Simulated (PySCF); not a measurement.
C₃H₄B₂Cl₂.
SMILES: `[C@@H]1(C=C1B(Cl)Cl)B`

Jobs on this species (11 atoms, 66 electrons) with PySCF (density fitting). Hardware of each: one thread, Arm Neoverse V1 (aarch64) (shared host). Times come from a shared host and carry two figures at best. Peak memory is the resident size of the whole Python process, interpreter and libraries included.

| level and settings | work | basis functions | SCF cycles | wall time | peak memory |
| --- | --- | --- | --- | --- | --- |
| delta-SCF UKS SCAN, pcX-1 on the ionised atom, pcseg-1 elsewhere, spin-free X2C | ΔSCF core ionisation, 7 holes | 148 | ? | ? | ? |
| delta-SCF UKS SCAN, def2-TZVP on the ionised atom, pcseg-1 elsewhere, spin-free X2C | ΔSCF core ionisation, 7 holes | 145 | ? | ? | ? |
| delta-SCF UKS SCAN, pcX-2 on the ionised atom, pcseg-1 elsewhere, spin-free X2C | ΔSCF core ionisation, 7 holes | 168 | ? | ? | ? |
| delta-SCF UKS PBE, pcX-2 on the ionised atom, pcseg-1 elsewhere, spin-free X2C | ΔSCF core ionisation, 7 holes | 168 | 124 | 29 s | 0.60 GiB |
| delta-SCF UKS PBE0, pcX-2 on the ionised atom, pcseg-1 elsewhere, spin-free X2C | ΔSCF core ionisation, 7 holes | 168 | 113 | 62 s | 0.71 GiB |
| PBE0-D3(BJ)/def2-SVP, grid level 1 | geometry optimisation from a GFN2-xTB start shaken at random | 126 | 67 | 64 s | 0.52 GiB |
| delta-SCF UKS SCAN, pcX-2 on the ionised atom, pcseg-1 elsewhere, non-relativistic | ΔSCF core ionisation, 7 holes | 168 | 132 | 46 s | 0.60 GiB |

Problem. Fill in the missing figures.

Solution. 
- delta-SCF UKS SCAN, pcX-1 on the ionised atom, pcseg-1 elsewhere, spin-free X2C; ΔSCF core ionisation, 7 holes: 77 s, 0.49 GiB, 301 SCF cycles
- delta-SCF UKS SCAN, def2-TZVP on the ionised atom, pcseg-1 elsewhere, spin-free X2C; ΔSCF core ionisation, 7 holes: 45 s, 0.45 GiB, 138 SCF cycles
- delta-SCF UKS SCAN, pcX-2 on the ionised atom, pcseg-1 elsewhere, spin-free X2C; ΔSCF core ionisation, 7 holes: 48 s, 0.60 GiB, 134 SCF cycles

Problem. What do all jobs in the table cost together?

Solution. About 6.2 min; the longest takes about 21 % of that, and about 2.7 times as long as the shortest.
